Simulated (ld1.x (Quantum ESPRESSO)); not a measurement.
# Scattering properties, PAW potential for N

ld1.x (Quantum ESPRESSO) 7.5 input, shortened:

```
&input
   title='N', zed=7., rel=1, dft='PZ', iswitch=3,
   config='[He] 2s2 2p3'
 /
 &inputp
   pseudotype=3, lpaw=.true., tm=.true., lloc=-2, rcloc=0.90,
   nlcc=.true., rcore=1.05,
   which_augfun='BESSEL', rmatch_augfun=0.60
 /
4
2S  1  0   2.00   0.00  0.85  1.00  0.0
2S  1  0   0.00  -0.80  0.85  1.00  0.0
2P  2  1   3.00   0.00  1.40  1.95  0.0
2P  2  1   0.00   1.10  1.40  1.95  0.0
 &test
   configts(1)='2s2 2p3'
 /
```

The phase is arctan(r·u′/u) with u = r·R(r), unwrapped; energies in Ry, scanned from -3 to 5 Ry. A pole is an energy at which the radial function vanishes at the test radius. The pseudo phase is shifted by a multiple of π to meet the all-electron one at the reference energy, and phase errors are pseudo minus all-electron; the curves can meet again beyond the range given. Levels narrower than the energy grid can be missing from the lists of poles.

Question: For each channel, where are the poles, and over which energies does the pseudopotential scatter like the atom?

Answer:

```tsv
channel	radius (bohr)	reference energy (Ry)	poles, all-electron	poles, pseudo	unbroken range about the reference energy with phases within 0.05 rad	phase error 1 Ry above the reference energy (rad)
s	2.14	-1.35	-0.80	-0.80	the whole range	-0.000
p	2.14	-0.53	0.06	0.05, 4.47	below 2.2	-0.001
```

Phases in the s channel:

| E (Ry) | all-electron | pseudo |
| --- | --- | --- |
| -3.00 | 1.212 | 1.212 |
| -2.52 | 1.120 | 1.120 |
| -2.04 | 0.872 | 0.872 |
| -1.56 | -0.444 | -0.444 |
| -1.08 | -1.429 | -1.429 |
| -0.60 | -1.635 | -1.635 |
| -0.12 | -1.734 | -1.734 |
| 0.36 | -1.811 | -1.811 |
| 0.84 | -1.892 | -1.892 |
| 1.32 | -1.997 | -1.997 |
| 1.80 | -2.163 | -2.164 |
| 2.28 | -2.476 | -2.479 |
| 2.76 | -3.093 | -3.099 |
| 3.24 | -3.792 | -3.797 |
| 3.72 | -4.178 | -4.182 |
| 4.20 | -4.370 | -4.372 |
| 4.68 | -4.479 | -4.481 |

Run time: the calculation behind this took 0.59 s of wall time on one thread (processor not recorded).
